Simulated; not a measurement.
Consider the substitution at a C–Si bond: `C[SiH](C)OP` + `[OH][GeH2][SeH]` → `C[O][GeH2][SeH]` + `C[SiH2]OP`.

Calculated with an electronic-structure code (gas phase, PBE0-D4/def2-TZVP geometries, no zero-point term in ΔE). CCSD(T)/CBS is the MP2 limit (def2-TZVPP, def2-QZVPP) plus CCSD(T) − MP2 in def2-TZVPP, frozen cores. DFT in def2-TZVPP. For Ge, Se outer-core shells are correlated without core-valence functions, which leaves a few kJ/mol of doubt a bond. Scalar relativity is left out up to krypton. One conformer a species, not always the lowest.

(1) Is it downhill or uphill in electronic energy at CCSD(T)/CBS, and by how much? (An estimate is asked.)

(2) What do these levels give: PBE-D4, PBE0-D4, PBE, MP2/def2-TZVPP, CCSD(T)/def2-TZVPP, MP2/CBS(def2)? (Best estimate.)

Largest T1 diagnostic among the species: 0.012.

Answers

(1) Computed: Uphill: ΔE = +24.9 kcal/mol.

(2) The calculation gave: PBE-D4 24.3, PBE0-D4 24.9, PBE 24.2, MP2/def2-TZVPP 25.5, CCSD(T)/def2-TZVPP 24.1, MP2/CBS(def2) 26.3 kcal/mol.

In def2-TZVPP, CCSD(T) changes the Hartree–Fock value by +2.4 kcal/mol (the triples alone add +0.1 kcal/mol) and MP2 changes it by +3.9 kcal/mol.

Wall-clock times of runs on species here (7 to 14 atoms): PBE-D4/def2-TZVPP single point (4 runs), 2.3 to 8.5 s each on 2 to 4 threads; PBE0-D4/def2-TZVP vibrational analysis, 2.4 min on 2 threads. They ran on various AMD EPYC and Arm Neoverse processors. The hosts were shared with other jobs. The program was a development build.
